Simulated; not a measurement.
Ideal-gas functions of CH4FOSb, SMILES `C[O][SbH][F]` at 800 K and 1 bar, from a frequency run at PBE0-D4/def2-TZVP.

Molar mass 172.8 g/mol, point group C1 (symmetry number 1), electronic degeneracy 1, moments of inertia 75.022, 164.371, 221.313 u Å². Harmonic wavenumbers (cm⁻¹, unscaled): 97, 101, 204, 268, 573, 605, 679, 692, 1098, 1175, 1187, 1469, 1484, 1499, 1888, 3011, 3083, 3114.

Use S(trans) = R[1.5 ln M + 2.5 ln T − 1.1517]; rotational temperatures θ = 24.2544 K / I; S(rot) = R[ln(√π/σ · √(T³/θAθBθC)) + 1.5]; for each mode x = 1.438777 ν̃/T, S = R[x/(eˣ − 1) − ln(1 − e⁻ˣ)] and H = RT x/(eˣ − 1); 1 cm⁻¹ = 0.0119627 kJ/mol; R = 8.31446 J/(mol·K).

Problem. By hand: the entropy, in J/(mol·K).

Solution. Translation 193.6. Rotation: θ = 0.3233, 0.1476, 0.1096 K, giving 122.4. Vibration, mode by mode: 22.84, 22.51, 16.70, 14.46, 8.42, 8.01, 7.15, 7.01, 3.89, 3.49, 3.43, 2.30, 2.25, 2.20, 1.26, 0.24, 0.21, 0.20, in all 126.6. Electronic 0.0. Sum 442.6 J/(mol·K).

Problem. By hand: H − E and G − E in kJ/mol, counted from the electronic energy.

Solution. Zero-point energy ½ × 22227 × 0.0119627 = 132.9; thermal vibration 48.2; translation, rotation and pV give 4 RT = 26.6. H − E = 207.7 kJ/mol, and G − E = 207.7 − 800 × 442.6/1000 = -146.4 kJ/mol.

Vibration gives 29 % of the entropy, 45.4 J/(mol·K) of it from the modes under 150 cm⁻¹: soft modes count most, and the harmonic formula is weakest for them. The sum counts one conformer and one mirror image; others add a mixing term.

Wall-clock times of runs on this molecule (8 atoms): PBE0-D4/def2-TZVP relaxation, 45 s; PBE0-D4/def2-TZVP vibrational analysis, 1.7 min. They ran on 2 threads (processor not recorded). The program was a development build.
